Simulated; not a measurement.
Basis-set extrapolation for C₃H₁₀SSi, SMILES `CCS[SiH2]C` (PBE0-D4/def2-TZVP geometry, frozen core). Multiplicity 1, RHF reference.

```csv
,def2-TZVPP,def2-QZVPP
HF,-805.994532,-806.020611
MP2 correlation,-0.837875,-0.896702
CCSD(T) correlation,-0.943606,not run
```

Energies in hartree. Use E(X) = E(∞) + A·exp(−7.88·√X) for Hartree–Fock and E(X) = E(∞) + B·X^(−2.97) for correlation, with X = 3 and 4, and add CCSD(T) minus MP2 of the smaller set to the MP2 limit.

What is the CCSD(T) energy at the basis-set limit?

HF limit: -806.020611 + (-0.026079) × 0.13774 = -806.02420. MP2 limit: -0.896702 + (-0.058827) × 0.74074 = -0.94028. Higher-order term: -0.943606 − (-0.837875) = -0.10573. Total: -807.07021 hartree, 3.59 eV below CCSD(T)/def2-TZVPP.

Wall time of a run on this molecule: PBE0-D4/def2-TZVP relaxation, 17 s. It ran on one NVIDIA H100 GPU, with 2 threads of AMD EPYC 7R13. Shared host and GPU; development build.
